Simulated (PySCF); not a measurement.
# Simulated characterisation data

Rapidly exchanging positions averaged, no solvent model, non-relativistic Hamiltonian, single conformer. B3LYP/pcJ-1 coupling constants (spin–dipole term left out of most H,H and C,H couplings); PBE0-D3(BJ)/def2-SVP structure; shielding tensors at PBE0/pcSseg-1 (GIAO); PySCF.

Chemical shifts δ = σref − σ; TMS for 1H, 13C, all at this level. Multiplet labels drop J under 1 Hz and among equivalent protons, and merge close values. Unscaled 3J(H,H) run several per cent high. Where no couplings were computed, multiplicities follow the n + 1 count of equivalent neighbours, and m marks all less simple cases (inequivalent or close neighbours, rings, F or P nearby). Couplings to H on boron are left out. Carbons bonded to boron are broad in practice. Shifts are as computed. Against solution values, carbons near 30 ppm lie about +2 ppm off and those near 130 ppm about +5 ppm. Of 1211 compounds with measured shifts, 218 miss one by over three times the rms of a fit or turn the order of signals round; such compounds aren't used in these exercises.

Compound 1 (C$_{7}$H$_{14}$). 1H NMR (600 MHz, computed): δ 1.60 (m, 2H), 1.52 (m, 1H), 1.49 (m, 2H), 1.18 (m, 2H), 1.03 (m, 1H), 1.00 (tqt, J = 12.6, 7.4, 3.8 Hz, 1H), 0.89 (d, J = 7.4 Hz, 3H), 0.71 (m, 2H). 13C{1H} NMR (computed): δ 37.2, 34.3, 28.9, 28.4, 24.8. Structure: methylcyclohexane (SMILES C1C(C)CCCC1).

Compound 2 (C$_{5}$H$_{5}$B). 1H NMR (600 MHz, computed): δ 6.64 (br, 2H), 2.33 (s, 3H). 13C{1H} NMR (computed): δ 147.4 (C), 115.8 (C), 91.2 (C), 70.2 (C), 7.1 (CH3). Structure: `CC#CC#CB`.

Compound 3 (C$_{6}$H$_{12}$N$_{4}$). 1H NMR (600 MHz, computed): δ 4.37 (s, 12H). 13C{1H} NMR (computed): δ 77.6 (CH2). Structure: `N12CN3CN(C1)CN(C3)C2`.

Wall time of the runs: PBE0/pcSseg-1 NMR shielding (3 runs, 11 to 22 atoms), 14 to 65 s each; B3LYP/pcJ-1 indirect spin-spin coupling (2 runs, 11 to 21 atoms), 25 s to 1.9 min each. They ran on one thread of Arm Neoverse V1 or Arm Neoverse V2 (where recorded). The times give a sense of scale, and aren't a controlled comparison. Some hosts were shared with other jobs, which can slow a run.
